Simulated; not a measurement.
Values are calculated unless marked as measured or tabulated.
Numerical settings for neutral francium, [Rn] 7s1. Level of theory: Dirac Kohn-Sham, LDA (Slater exchange, Perdew-Wang correlation), spin-unpolarised, spherical densities, point nucleus (a radial shooting solver on a logarithmic mesh with Libxc functionals). The defaults (mesh step 0.008 in ln r, mesh end at 40 bohr or more with all orbitals vanishing there, Anderson mixing 0.5 over 9 steps, residual threshold near 1e-9 with the energy settled to 1e-9 hartree or 1e-11 of itself, here a cap of 68 iterations) give E = -24316.150 hartree and 7s1/2 at -2.336 eV in 15 iterations. Run on one thread of a shared host, so times are rough (Arm Neoverse V1): 0.21 s of CPU time, 0.21 s wall, 15 iterations on 2728 mesh points. Changes against that run (0 stands for a change within the tolerance of the run):

setting                    iterations         converged  E (mhartree)  e(7s1/2) (meV)  CPU (s)
mesh step in ln r 0.02             15               yes      +0.00167               0      0.1
mesh step in ln r 0.08              2                no      diverged               -     0.06
mesh step in ln r 0.003            15               yes             0               0     0.54
mesh end (bohr) 5                  14  level above zero          +350       +9.68e+03     0.16
mesh end (bohr) 8                  14               yes         +27.5       +1.19e+03     0.19
residual threshold 0.1              9               yes             0          +0.259     0.16
residual threshold 0.001            9               yes             0          +0.259     0.16
mixing 0.2                         18               yes             0               0     0.25
linear mixing, mixing 0.2          68                no             0               0     0.68
linear mixing, mixing 0.8          59               yes             0               0     0.68
mixing history 20                  20               yes             0               0     0.26
iteration cap 8                     8                no             0          +0.259     0.13

Settled on a wrong energy, with an occupied level pushed above zero by the early mesh end: mesh end (bohr) 5 (+0.35 hartree). Apart from these: settings that end as converged yet miss the energy by more than 1 mhartree: mesh end (bohr) 8 (+0.0275 hartree). A mesh that ends early acts as a hard wall.
